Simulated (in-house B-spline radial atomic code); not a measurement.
Ac⁶⁺. Computed with a B-spline radial atomic code. Model: all-electron spherical atom, spin shells full or empty, radial basis limit, no spin-orbit coupling, Breit or QED, empty-state partial waves extrapolated as (l+1/2)^-4, RPA, G0W0 and static COHSEX of the highest shell as one setting changes (uncorrelated shells keep exact exchange).

Without the two-electron picture change, core correlation of heavy ions comes too large.

Given: element Ac; charge 6; filled core Xe; hamiltonian one-electron scalar X2C; mean-field start Hartree-Fock; highest l of empty states 9; nuclear rms radius 5.6697 fm; highest mean-field shell 6p up.

Shell: 4f 7 7, 5d 5 5, 6s 1 1, 6p 3 0 (electrons up and down).

| lowest nl shells left uncorrelated | RPA correlation energy (hartree) | G0W0 level (eV) | G0W0 minus most complete (meV) | COHSEX level (eV) | linearised minus solved G0W0 (meV) |
| --- | --- | --- | --- | --- | --- |
| 0 | -7.1993 | -84.733 | 0 | -86.36 | -0.1 |
| 1 | -6.9269 | -84.733 | 0.3 | -86.36 | -0.1 |
| 2 | -6.7069 | -84.733 | 0.3 | -86.36 | -0.1 |
| 3 | -6.0736 | -84.732 | 1.1 | -86.359 | -0.1 |
| 4 | -5.8742 | -84.732 | 0.8 | -86.359 | -0.1 |
| 5 | -5.2544 | -84.736 | -3 | -86.368 | -0.1 |
| 6 | -4.2167 | -84.728 | 5 | -86.35 | -0.1 |
| 7 | -4.0359 | -84.732 | 1 | -86.356 | -0.1 |
| 8 | -3.4904 | -84.758 | -24.5 | -86.411 | -0.1 |
| 9 | -2.559 | -84.732 | 1.4 | -86.366 | -0.1 |
| 10 | -1.2385 | -84.635 | 97.8 | -86.189 | -0.1 |
| 11 | ? | ? | ? | ? | ? |
| 12 | ? | ? | ? | ? | ? |
| 13 | -0.1241 | -84.252 | 481.4 | -85.439 | 0 |
| 14 | -0.046796 | -84.268 | 465.1 | -85.199 | 0 |

What follows for lowest nl shells left uncorrelated = 11?

RPA correlation energy -1.1161 hartree; G0W0 level -84.635 eV; G0W0 minus most complete 97.9 meV; COHSEX level -86.192 eV; linearised minus solved G0W0 -0.1 meV.

What follows for lowest nl shells left uncorrelated = 12?

RPA correlation energy -0.74576 hartree; G0W0 level -84.622 eV; G0W0 minus most complete 110.8 meV; COHSEX level -86.16 eV; linearised minus solved G0W0 -0.1 meV.

Timing: 15 timed runs behind this took 1.3 to 8.2 s of wall time each (median 4.4 s), on one thread of Arm Neoverse V1. The hosts were shared with other jobs, which can slow a run.
